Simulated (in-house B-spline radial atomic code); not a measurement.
At⁵⁺. Computed with a B-spline radial atomic code. Model: all-electron spherical atom, spin shells full or empty, radial basis limit, no spin-orbit coupling, Breit or QED, empty-state partial waves extrapolated as (l+1/2)^-4, RPA, G0W0 and static COHSEX of the highest shell as one setting changes (uncorrelated shells keep exact exchange).

Without the two-electron picture change, core correlation of heavy ions comes too large.

Given: element At; charge 5; filled core Xe; hamiltonian one-electron scalar X2C; mean-field start PBE; highest l of empty states 9; nuclear rms radius 5.5391 fm; highest mean-field shell 6s.

Shell: 4f 7 7, 5d 5 5, 6s 1 1 (electrons up and down).

| lowest nl shells left uncorrelated | RPA correlation energy (hartree) | G0W0 level (eV) | G0W0 minus most complete (meV) | COHSEX level (eV) | removal by RPA minus most complete (meV) |
| --- | --- | --- | --- | --- | --- |
| 0 | -7.3458 | -74.894 | 0 | -77.15 | 0 |
| 1 | -7.0879 | -74.894 | 0.2 | -77.15 | -0.1 |
| 2 | -6.869 | -74.896 | -1.3 | -77.154 | 1.5 |
| 3 | -6.2372 | -74.894 | 0.4 | -77.15 | 0.4 |
| 4 | ? | ? | ? | ? | ? |
| 5 | ? | ? | ? | ? | ? |
| 6 | -4.3554 | -74.883 | 11.2 | -77.137 | -4.6 |
| 7 | -4.1661 | -74.915 | -20.9 | -77.209 | 25.4 |
| 8 | -3.5925 | -74.916 | -21.9 | -77.218 | 22.3 |
| 9 | -2.6182 | -74.873 | 21.3 | -77.151 | -32.7 |
| 10 | -1.2324 | -74.688 | 206.7 | -76.869 | -160.4 |
| 11 | -1.0999 | -74.742 | 152 | -76.978 | -109.4 |
| 12 | -0.69865 | -74.667 | 227.7 | -76.873 | -217.1 |
| 13 | -0.058979 | -73.405 | 1488.8 | -74.903 | -1750 |

**Question.** What follows for lowest nl shells left uncorrelated = 5?

**Answer.** RPA correlation energy -5.4052 hartree; G0W0 level -74.898 eV; G0W0 minus most complete -3.9 meV; COHSEX level -77.163 eV; removal by RPA minus most complete 5.6 meV.

**Question.** What follows for lowest nl shells left uncorrelated = 4?

**Answer.** RPA correlation energy -6.0346 hartree; G0W0 level -74.9 eV; G0W0 minus most complete -6 meV; COHSEX level -77.164 eV; removal by RPA minus most complete 6.8 meV.

Cost: 14 timed runs behind this needed 3 to 22 s of wall time each (median 13 s), on one thread of Arm Neoverse N1. The hosts were shared with other jobs, which can slow a run.
